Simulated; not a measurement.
Neutral actinium, configuration [Rn] 6d1 7s2. Calculated with a radial shooting solver on a logarithmic mesh with Libxc functionals: Dirac Kohn-Sham, PBE, spin-unpolarised, spherical densities, point nucleus; open shells are shared between the two j in proportion to 2j + 1.

Unscreened Slater integrals over Kohn-Sham orbitals (eV). Large and small components are both included. Empty in this configuration: 7p1/2.

| integral | value |
|---|---|
| F0(6d5/2,6d5/2) | 6.7781 |
| F2(6d5/2,6d5/2) | 3.4325 |
| F4(6d5/2,6d5/2) | 2.2296 |
| F0(6d5/2,6d3/2) | 6.9729 |
| F2(6d5/2,6d3/2) | 3.5321 |
| G2(6d5/2,6d3/2) | 3.5249 |
| G4(6d5/2,6d3/2) | 2.2931 |
| F0(6d5/2,7s1/2) | 6.0677 |
| G2(6d5/2,7s1/2) | 2.5581 |
| F0(6d5/2,6p3/2) | 8.3126 |
| F2(6d5/2,6p3/2) | 3.5811 |
| G1(6d5/2,6p3/2) | 3.6828 |
| G3(6d5/2,6p3/2) | 2.2842 |
| F0(6d5/2,7p1/2) | 5.0271 |
| G3(6d5/2,7p1/2) | 1.3062 |
| F0(6d3/2,6d3/2) | 7.1860 |
| F2(6d3/2,6d3/2) | 3.6557 |
| F0(6d3/2,7s1/2) | 6.1916 |
| G2(6d3/2,7s1/2) | 2.4490 |
| F0(6d3/2,6p3/2) | 8.6897 |
| F2(6d3/2,6p3/2) | 3.9016 |
| G1(6d3/2,6p3/2) | 4.2157 |
| G3(6d3/2,6p3/2) | 2.6090 |
| F0(6d3/2,7p1/2) | 5.0933 |
| G1(6d3/2,7p1/2) | 1.7776 |
| F0(7s1/2,7s1/2) | 5.6493 |
| F0(7s1/2,6p3/2) | 6.9300 |
| G1(7s1/2,6p3/2) | 0.76615 |
| F0(7s1/2,7p1/2) | 4.8240 |
| G1(7s1/2,7p1/2) | 2.9756 |
| F0(6p3/2,6p3/2) | 11.960 |
| F2(6p3/2,6p3/2) | 6.5221 |
| F0(6p3/2,7p1/2) | 5.4609 |
| G2(6p3/2,7p1/2) | 0.28751 |
| F0(7p1/2,7p1/2) | 4.3109 |

The run behind this needed 0.25 s of wall time on one thread (processor not recorded).
